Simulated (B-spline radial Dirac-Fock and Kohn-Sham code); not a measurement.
**The N-like isoelectronic sequence (7 electrons), Z = 96 to 110**

The computed values come from a radial atomic solver: Dirac-Fock (average of configuration) total-energy differences with a finite nucleus, the Breit interaction including its frequency dependence, and self-energy and vacuum-polarisation corrections. Binding energies in eV, tabulated ground configurations ([He] 2s2 2p3 throughout). No correlation.

| ion | 1s | 2s | outermost level | NIST ionisation energy |
| --- | --- | --- | --- | --- |
| Cm⁸⁹⁺ | 139763.1 | 34641.4 | 30832.0 (2p) | 29100 ± 300 |
| Bk⁹⁰⁺ | 143308.6 | 35576.0 | 31579.6 (2p) | 29800 ± 300 |
| Cf⁹¹⁺ | 146922.6 | 36531.2 | 32339.5 (2p) | 30500 ± 300 |
| Es⁹²⁺ | 150611.1 | 37508.3 | 33112.0 (2p) | 31100 ± 400 |
| Fm⁹³⁺ | 154371.5 | 38507.2 | 33897.4 (2p) | 31800 ± 400 |
| Md⁹⁴⁺ | 158211.2 | 39529.6 | 34695.9 (2p) | 32500 ± 400 |
| No⁹⁵⁺ | 162130.0 | 40575.8 | 35507.8 (2p) | 33200 ± 400 |
| Lr⁹⁶⁺ | 166124.8 | 41645.5 | 36333.5 (2p) | 33900 ± 400 |
| Rf⁹⁷⁺ | 170208.2 | 42741.6 | 37173.3 (2p) | 34600 ± 400 |
| Db⁹⁸⁺ | 174377.9 | 43864.0 | 38027.5 (2p) | 35300 ± 500 |
| Sg⁹⁹⁺ | 178636.5 | 45013.7 | 38896.6 (2p) | 36100 ± 500 |
| Bh¹⁰⁰⁺ | 182986.8 | 46191.5 | 39780.9 (2p) | 36800 ± 500 |
| Hs¹⁰¹⁺ | 187435.1 | 47399.4 | 40680.9 (2p) | 37500 ± 500 |
| Mt¹⁰²⁺ | ? | ? | ? | ? |
| Ds¹⁰³⁺ | 196605.5 | 49902.3 | 42529.6 (2p) | 39100 ± 500 |

Question: Fill in the row of Mt¹⁰²⁺.

Answer: 1s 191968.3, 2s 48634.8, outermost 41596.9 (2p), NIST 38300 ± 500 eV.

NIST's values are for the lowest levels; a dash marks a value that is missing or belongs to another shell. Their kind here: theoretical. Where a p, d or f shell is open in either ion the computed value averages over both j values and all terms, while the table refers to the lowest levels; that difference holds spin-orbit splitting (largest in heavy or highly charged ions), term energies where several electrons share open shells, and correlation, and it can reach 10 % or more.
